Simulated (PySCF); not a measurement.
19F chemical shifts

How the numbers were obtained: NMR shieldings at PBE0/pcSseg-1/GIAO, geometry from GFN2-xTB, in PySCF 2.14.0 with density-fitted response routines (averaged over atoms made equivalent by symmetry, fast rotation or ring inversion, isolated molecule, one conformer, non-relativistic Hamiltonian).

Shieldings were converted by a linear fit to measured shifts: 19F (scatter 6.0 ppm rms, 7.0 ppm with the 5 outliers that the fit left out vs CFCl3, solution or neat liquid, with a term for F on sp3 carbon). A few per cent of atoms miss by over 2 rms, more outside the fitted compound classes.

Task: Give the 19F shifts of `CC1=C(C)P1C(F)=C(F)F`, `C=C[P@TB11](C)(C)(C)C(F)(F)F`.

Result: 
```
                                                         compound                   environment  δ (ppm)
[CH3:1][C:2]1=[C:3]([CH3:4])[P:5]1[C:6]([F:7])=[C:8]([F:9])[F:10]         F10: vinylic fluorine    -84.2
[CH3:1][C:2]1=[C:3]([CH3:4])[P:5]1[C:6]([F:7])=[C:8]([F:9])[F:10]          F9: vinylic fluorine   -125.9
[CH3:1][C:2]1=[C:3]([CH3:4])[P:5]1[C:6]([F:7])=[C:8]([F:9])[F:10]          F7: vinylic fluorine   -189.5
                                     C=C[P@TB11](C)(C)(C)C(F)(F)F  fluorine of a CF3 group (×3)    -77.5
```

Task: Order these by 19F shift, lowest first.
A. CSc1ccc(SC(F)(F)F)o1
B. C=CC1=C(C)P1C(F)(F)F
C. C[C@@H]1[SiH2]SC[C@@]1(C)F
D. O=C(F)CCC(=O)F
E. O=S(=O)(Cl)CCC(F)(F)F
F. CO/C=P/c1ccc(F)cc1

Result: C (-152.8 ppm, fluorine on an sp3 carbon), F (-111.5 ppm, aryl fluorine), E (-69.4 ppm, fluorine of a CF3 group), B (-58.2 ppm, fluorine of a CF3 group), A (-44.8 ppm, fluorine of an SCF3 group), D (39.4 ppm, fluorine bonded to C).

Time and hardware: 8 timed runs behind this (PBE0/pcSseg-1 NMR shielding; inputs of 12 to 22 atoms) took 17 s to 2 min of wall time each (median 37 s), on one thread of AMD EPYC 7R43 or Arm Neoverse V2 (where recorded). Some hosts were shared, so the times are rough.
